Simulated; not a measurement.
Reaction (ligand exchange at a Ga–S bond): `C[S][GaH][Cl]` + H₂S → `[SH][GaH][Cl]` + CH₃SH

Calculated with an electronic-structure code (gas phase, PBE0-D4/def2-TZVP geometries, no zero-point term in ΔE). CCSD(T)/CBS is the MP2 limit (def2-TZVPP, def2-QZVPP) plus CCSD(T) − MP2 in def2-TZVPP, frozen cores. This one scheme is used for every species. DFT in def2-TZVPP. For Ga outer-core shells are correlated without core-valence functions, which leaves a few kJ/mol of doubt a bond. Scalar relativity is left out up to krypton. Each species was taken in one conformer, which may not be the lowest.

Is it downhill or uphill in electronic energy at CCSD(T)/CBS, and by how much? (Best estimate.)

The calculation gave: Nearly level: ΔE = +0.02 eV.

What do these levels give: LDA (SPW92), ωB97X-V, PBE, r2SCANh, RPA@PBE/def2-TZVPP, CCSD(T)/def2-SVP? (Best estimate.)

The calculation gave: LDA (SPW92) 0.04, ωB97X-V -0.01, PBE -0.01, r2SCANh -0.01, RPA@PBE/def2-TZVPP 0.00, CCSD(T)/def2-SVP 0.00 eV.

Largest T1 diagnostic among the species: 0.012.

In def2-TZVPP, CCSD(T) changes the Hartree–Fock value by +0.09 eV (the triples alone add +0.02 eV) and MP2 changes it by +0.10 eV. Leaving LDA and LC-ωPBE aside and taking each functional with its dispersion term where it has one, the values, not all of them listed here, spread over 0.06 eV, from B2PLYP to BLYP-D4. LDA lies +0.05 eV from PBE without D4. The D4 term adds +0.06 eV with B3LYP and +0.03 eV with PBE0; it sums over pairs of atoms, weighted by their polarisabilities, and B3LYP, whose exchange is more repulsive, gets the larger term.

B3LYP here is the variant with VWN-RPA as its local correlation; programs differ in this.

Wall times of runs on species here (3 to 8 atoms): BLYP-D4/def2-TZVPP single point (4 runs), 0.2 to 2.1 s each; PBE0-D4/def2-TZVP vibrational analysis (4 runs), 2.9 s to 2.1 min each. They ran on 2 to 4 threads of Intel Xeon 6975P-C (where recorded). Some hosts were shared, so the times are rough. The program was a development build.
